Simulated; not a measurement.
Conformers of CH$_{8}$O$_{2}$Si$_{2}$ (`C[SiH](O)[SiH2]O`), each relaxed with PBE0-D4/def2-TZVP. CBS adds the triple-zeta coupled-cluster correction to the MP2 limit.

Not all of them had a frequency check.

Conformer A:

```xyz
13

C     0.176    1.536    1.201
Si   -0.812    0.284    0.246
O    -1.720   -0.552    1.355
Si    0.578   -1.201   -0.935
O     1.366   -0.305   -2.087
H     0.811    2.112    0.523
H    -0.485    2.229    1.727
H     0.817    1.045    1.937
H    -1.702    0.974   -0.736
H    -2.356   -1.183    1.018
H    -0.217   -2.301   -1.566
H     1.556   -1.876   -0.028
H     1.987   -0.761   -2.656
```

Conformer B:

```xyz
13

C     1.829   -1.099   -0.242
Si    0.263   -0.255   -0.790
O    -0.918   -1.397   -0.992
Si   -0.642    1.245    0.781
O    -2.266    0.910    0.612
H     2.129   -1.851   -0.976
H     1.694   -1.595    0.722
H     2.643   -0.376   -0.148
H     0.529    0.459   -2.075
H    -1.803   -1.102   -0.761
H    -0.203    0.988    2.187
H    -0.368    2.689    0.516
H    -2.888    1.383    1.166
```

Problem. Which is lowest in electronic energy at CCSD(T)/CBS (frozen core, def2 sets), and by how much? (Estimate.)

Solution. The program gave: B; A lies 2.2 kJ/mol higher.

Problem. Give the energies relative to B (kJ/mol) with PBE0-D4/def2-TZVPP, B3LYP-D4/def2-TZVPP, ωB97X-V/def2-TZVPP, B2PLYP/def2-TZVPP, HF/def2-TZVPP, SCS-MP2/def2-TZVPP, CCSD/CBS(def2). (Best estimate.)

Solution. The calculation gave: 
```
              level     A
 PBE0-D4/def2-TZVPP   2.7
B3LYP-D4/def2-TZVPP   2.5
 ωB97X-V/def2-TZVPP   2.9
  B2PLYP/def2-TZVPP   2.0
      HF/def2-TZVPP  -0.3
 SCS-MP2/def2-TZVPP   1.8
     CCSD/CBS(def2)   1.7
```

B3LYP here is the variant with VWN-RPA as its local correlation; programs differ in this.

Wall-clock times of runs on species here (13 atoms): PBE0-D4/def2-TZVPP single point (2 runs), 2.4 to 3.9 s each on 2 to 4 threads, plus one NVIDIA H100 GPU for one of the runs; CCSD(T)/def2-TZVPP single point (2 runs), 3.2 s to 4.4 min each on 2 to 4 threads, plus one NVIDIA H100 GPU for one of the runs. They ran on AMD EPYC 7R13 or Arm Neoverse V2. The hosts and some GPUs were shared with other jobs. The program was a development build.
